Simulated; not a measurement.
Values are calculated unless marked as measured or tabulated.
All-electron atom: Cm3+ in [Rn] 5f7. Code: a radial shooting solver on a logarithmic mesh with Libxc functionals. Model: Dirac Kohn-Sham, LDA (Slater exchange, Perdew-Wang correlation), spin-unpolarised, spherical densities, point nucleus; open shells fill j = l - 1/2 first.

Normalised radial functions P(r) = r R(r) (large component), r in bohr:

```
   r/bohr * 6p3/2 (the largest magnitude, 0.874, reaches the edge; | marks zero)
 0.001554                             *
 0.002491                             *
 0.003961                             |*
   0.0063                             |*
   0.0101                             | *
  0.01606                             |   *
  0.02575                             |    *
  0.04096                             |   *
  0.06514                           * |
   0.1044                      *      |
   0.1661                             *
   0.2642                             |         *
   0.4235                       *     |
   0.6735                 *           |
     1.08                             |                *
    1.717                             |                          *
    2.731                             |          *
    4.379                             |*
    6.964                             *
```

6p3/2: eigenvalue -46.789 eV, 4 radial nodes at r = 0.0591, 0.165, 0.377, 0.845 bohr, <r> = 1.72 bohr, 90 % of the charge inside 2.47 bohr.

Run time: the run behind this took 0.56 s of wall time on one thread (processor not recorded).
